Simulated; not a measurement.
GaMe2(iPr) (C5H13Ga), relaxed as a singlet with RKS PBE0-D4/def2-SVP, starting from the GFN2-xTB geometry. Force threshold 0.02 eV/Å.

Another isomer (singlet) lies 0.06 eV lower at PBE0-D4/def2-TZVP; other spin states weren't run for this one.

Start:

Cartesian coordinates in Å:
```
C 0.8381 -2.0641 -0.8787
C -2.0966 -0.3494 -1.8829
C -0.0268 0.9829 0.7678
C 1.2546 1.7431 0.4121
C 0.1178 0.3204 2.1407
Ga -0.4405 -0.4709 -0.6720
H 0.6409 -2.8274 -0.1204
H 1.8858 -1.7700 -0.7808
H 0.7075 -2.5322 -1.8584
H -1.8538 0.1459 -2.8273
H -2.9068 0.2150 -1.4137
H -2.4699 -1.3489 -2.1236
H -0.8526 1.7080 0.8176
H 1.1422 2.2607 -0.5431
H 2.0971 1.0534 0.3301
H 1.4968 2.4829 1.1780
H 0.3923 1.0512 2.9041
H -0.8201 -0.1534 2.4387
H 0.8943 -0.4472 2.1119
```

```tsv
step	energy (eV)	largest force component (eV/Å)	SCF passes
1	-57751.4666	1.052	16
2	-57751.6238	0.414	19
3	-57751.6406	0.051	19
4	-57751.6417	0.034	13
5	-57751.6419	0.020	18
6	-57751.6421	0.022	18
7	-57751.6422	0.057	18
8	-57751.6424	0.036	13
9	-57751.6426	0.025	18
10 (rejected)	-57751.6423	0.129	17
11	-57751.6428	0.027	18
12 (rejected)	-57751.6422	0.148	17
13	-57751.6429	0.016	19
14	-57751.6430	0.012	18
15 (rejected)	-57751.6429	0.094	18
16	-57751.6431	0.012	18
```

Force components are those of the run's own axes.

End:

```xyz
19

C     0.7841   -1.9979   -0.8203
C    -2.0306   -0.3322   -1.8222
C    -0.0397    0.9191    0.7368
C     1.1996    1.7125    0.3215
C     0.1515    0.2808    2.1116
Ga   -0.4541   -0.4663   -0.6392
H     0.3860   -2.8534   -0.2465
H     1.7891   -1.7798   -0.4272
H     0.8763   -2.3301   -1.8662
H    -1.7424    0.2059   -2.7424
H    -2.8558    0.2317   -1.3616
H    -2.4024   -1.3212   -2.1315
H    -0.8972    1.6133    0.7857
H     1.0635    2.2403   -0.6373
H     2.0846    1.0614    0.2138
H     1.4613    2.4783    1.0751
H     0.4067    1.0359    2.8781
H    -0.7531   -0.2416    2.4647
H     0.9724   -0.4569    2.1071
```

By distances, no bond broke or formed. The bond that changes most is C3–Ga6, from 2.09 to 2.00 Å (atoms count from 1).

The force fell under the threshold at step 5, but the optimiser went on. No frequencies were taken in this run, so the end may be a saddle point.

Hardware: 4 threads of Arm Neoverse V2 on a shared host. Wall time 57 s.
